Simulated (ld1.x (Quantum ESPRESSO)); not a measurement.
## francium (Fr): RRKJ pseudisation with PBEsol, fully relativistic reference atom.

Fr, norm-conserving RRKJ (Kleinman–Bylander form), made with ld1.x (Quantum ESPRESSO) 7.5 (PBEsol, fully relativistic). Core [Rn], reference 6d1 7s0 7p0. Waves: 7s (bound, empty): rc 3.55 bohr; 6d (bound): rc 4.10 bohr; 7p (bound, empty): rc 3.60 bohr. Local part: the p channel. Core correction: Bessel-smoothed model core inside 3.15 bohr.

Open shells are filled in proportion to 2j + 1 (rel_dist='average').

All-electron outer shells of the reference configuration (PBEsol, scalar-relativistic, ld1.x):

```
shell  level (eV)  outermost node (bohr)  outermost maximum (bohr)
   6s      -29.19                   0.88                      1.58
   6p      -12.90                   1.01                      1.93
   7s       -2.49                   2.11                      4.47
   7p       -0.97                   2.79                      7.65
   6d       -0.61                   1.29                      3.99
```

Question: Is a potential produced?

Answer: No. ld1.x (Quantum ESPRESSO) 7.5 stopped with "compute_chi: n is too large": the Bessel-function wave could not be built (negative determinant in compute_phi), and the routine for χ then failed on it.

Run time: the calculation behind this lasted 0.27 s of wall time on one thread (processor not recorded).
